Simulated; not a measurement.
Reaction (formal exchange of groups at a W–O bond): `[NH]=[W](=[NH])([OH])[F]` + CH₄ → `[CH3][W](=[NH])(=[NH])[F]` + H₂O

Gas-phase electronic energies from the program, PBE0-D4/def2-TZVP geometries. CCSD(T)/CBS is the MP2 limit (def2-TZVPP, def2-QZVPP) plus CCSD(T) − MP2 in def2-TZVPP, frozen cores. This one scheme is used for every species. DFT in def2-TZVPP. HSE06 is defined as in plane-wave codes. def2 core potentials past Kr. For W outer-core shells are correlated without core-valence functions, which leaves a few kJ/mol of doubt a bond. One conformer a species, not always the lowest.

`[NH]=[W](=[NH])([OH])[F]`:

```xyz
8

N     1.417    0.211    0.558
W    -0.289   -0.050    0.296
N    -0.969    1.177   -0.738
O    -0.503   -1.711   -0.589
F    -1.159    0.010    1.956
H     2.287    0.710    0.454
H    -1.000    1.999   -1.320
H     0.216   -2.346   -0.617
```

CH₄:

Z-matrix (Å, degrees):
```
C
H 1 1.090
H 1 1.090 2 109.5
H 1 1.090 2 109.5 3 -120.0
H 1 1.090 2 109.5 3 120.0
```

`[CH3][W](=[NH])(=[NH])[F]`:

Z-matrix (Å, degrees):
```
C
W 1 2.114
H 1 1.094 2 109.0
H 1 1.091 2 112.2 3 120.1
H 1 1.094 2 109.0 3 -119.8
N 2 1.744 1 103.1 3 -178.5
N 2 1.744 1 103.2 3 -61.7
F 2 1.879 1 111.8 3 59.9
H 6 1.008 2 155.6 1 116.9
H 7 1.008 2 155.7 1 -116.9
```

H₂O:

Cartesian coordinates in Å:
```
O 0.161 0.237 0.263
H -0.623 0.398 -0.266
H 0.462 -0.636 0.003
```

(1) Is it downhill or uphill in electronic energy at CCSD(T)/CBS, and by how much? (An estimate is asked.)

(2) What do these levels give: B97M-V, CAM-B3LYP-D4, PBE-QIDH, PBE, r2SCANh, HSE06, BHLYP, HF/def2-SVP, MP2/def2-SVP, CCSD/def2-SVP, CCSD(T)/def2-SVP, SCS-MP2/def2-TZVPP? (Estimate.)

Largest T1 diagnostic among the species: 0.020, so the coupled-cluster value is less sure than usual.

## Answers

(1) Computed: Uphill: ΔE = +96.7 kJ/mol.

(2) Computed: B97M-V 119.1, CAM-B3LYP-D4 114.5, PBE-QIDH 102.2, PBE 109.3, r2SCANh 112.6, HSE06 105.2, BHLYP 113.3, HF/def2-SVP 116.3, MP2/def2-SVP 111.1, CCSD/def2-SVP 108.5, CCSD(T)/def2-SVP 110.3, SCS-MP2/def2-TZVPP 102.3 kJ/mol.

From PBE to PBE0 (25 % exact exchange), in def2-TZVPP and without D4, ΔE moves by −3.8 kJ/mol. In def2-TZVPP, CCSD(T) changes the Hartree–Fock value by −15.4 kJ/mol (the triples alone add +0.3 kJ/mol) and MP2 changes it by −16.8 kJ/mol.

Wall-clock times of runs on species here (3 to 10 atoms): PBE0-D4/def2-TZVPP single point (4 runs), 0.2 to 3.5 s each on 2 to 4 threads; B3LYP-D4/def2-TZVPP single point (4 runs), 0.25 to 5.5 s each on 2 to 4 threads; B97M-V/def2-TZVPP single point (4 runs), 0.55 to 12 s each on 2 to 4 threads; CCSD(T)/def2-SVP single point (4 runs), 0.15 to 16 s each on 2 to 4 threads; MP2/def2-QZVPP single point (2 runs), 15 to 24 s each on 4 threads; CCSD(T)/def2-TZVPP single point (4 runs), 0.3 s to 6 min each on 2 to 4 threads. They ran on Arm Neoverse V1 or Arm Neoverse V2 (where recorded). Some hosts were shared, so the times are rough. The program was a development build.
